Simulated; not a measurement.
Reactions of `CN([SiH3])[SiH2]O`.

Computed with an electronic-structure code on PBE0-D4/def2-TZVP structures; ΔE is electronic, products minus reactants. CBS: MP2 limit from def2 TZ/QZ plus the TZ coupled-cluster correction, frozen cores. This one scheme is used for every species, atoms too. DFT in def2-TZVPP. No spin–orbit coupling; open shells (•) take unrestricted orbitals. Spin–orbit coupling would lower the free atoms: a little for C, O, Si. Bonds to Ge, Se are less sure, by a few kJ/mol each and by 10 to 20 or more in all where they break to atoms, as the def2 sets lack core-valence functions. Scalar relativity is left out up to krypton. Each species was taken in one conformer, which may not be the lowest.

```json
{"reaction": "`CN([SiH3])[SiH2]O` + H–F → `CN([SiH3])[SiH2]F` + H₂O", "CCSD(T)/CBS(def2) (kcal/mol)": "-11.7"}
{"reaction": "`CN([SiH3])[SiH2]O` → `CN[SiH3]` + `O[SiH]`", "CCSD(T)/CBS(def2) (kcal/mol)": "62.3"}
{"reaction": "`CN([SiH3])[SiH2]O` + `BNCC` → `CN([SiH3])[SiH3]` + `BNC(C)O`", "CCSD(T)/CBS(def2) (kcal/mol)": "37.8"}
{"reaction": "`CN([SiH3])[SiH2]O` + `C=[C](C)[AlH2]` → `C=[C](C)[AlH][CH3]` + `O[SiH2]N[SiH3]`", "CCSD(T)/CBS(def2) (kcal/mol)": "?"}
{"reaction": "`CN([SiH3])[SiH2]O` + H₂Se → `O[SiH2][SeH]` + `CN[SiH3]`", "CCSD(T)/CBS(def2) (kcal/mol)": "1.5"}
{"reaction": "`CN([SiH3])[SiH2]O` + `C[SiH](O)O` → `C[SiH](O)O[SiH2]O` + `CN[SiH3]`", "CCSD(T)/CBS(def2) (kcal/mol)": "?"}
{"reaction": "`CN([SiH3])[SiH2]O` + H₂ → `O[SiH3]` + `CN[SiH3]`", "CCSD(T)/CBS(def2) (kcal/mol)": "14.2"}
{"reaction": "`CN([SiH3])[SiH2]O` + `C[CH2][GeH3]` → `CC[SiH2]O` + `C[N]([SiH3])[GeH3]`", "CCSD(T)/CBS(def2) (kcal/mol)": "12.8"}
{"reaction": "`CN([SiH3])[SiH2]O` + `[NH2][Al]([NH2])[OH]` → `[NH2][Al]([NH2])[O][SiH3]` + `CN[SiH2]O`", "CCSD(T)/CBS(def2) (kcal/mol)": "-14.5"}
{"reaction": "`CN([SiH3])[SiH2]O` → C• + 9 H• + N• + O• + 2 Si•", "CCSD(T)/CBS(def2) (kcal/mol)": "?"}
```

(1) Fill in the missing values. (An estimate is asked.)

Largest T1 diagnostic: 0.016, for `O[SiH]`.

Results:

(1) The calculation gave: `CN([SiH3])[SiH2]O` + `C=[C](C)[AlH2]` → `C=[C](C)[AlH][CH3]` + `O[SiH2]N[SiH3]`: -21.0 kcal/mol; `CN([SiH3])[SiH2]O` + `C[SiH](O)O` → `C[SiH](O)O[SiH2]O` + `CN[SiH3]`: -13.3 kcal/mol; `CN([SiH3])[SiH2]O` → C• + 9 H• + N• + O• + 2 Si•: +1172.3 kcal/mol.

Wall times of runs on species here (2 to 14 atoms): PBE0-D4/def2-TZVPP single point (24 runs), 0.05 to 20 s each on 2 to 4 threads, plus one NVIDIA H100 GPU for 2 of the runs; PBE0-D4/def2-TZVP relaxation (24 runs), 0.15 s to 3 min each on 2 to 4 threads, plus one NVIDIA H100 GPU for 2 of the runs; CCSD(T)/def2-TZVPP single point (24 runs), 0.1 s to 8.2 min each on 2 to 4 threads, plus one NVIDIA H100 GPU for 3 of the runs; PBE0-D4/def2-TZVP vibrational analysis (18 runs), 0.15 s to 9.5 min each on 2 to 4 threads. They ran on various AMD EPYC, Arm Neoverse and Intel Xeon processors (where recorded). Some hosts and some GPUs were shared, so the times are rough. The program was a development build.
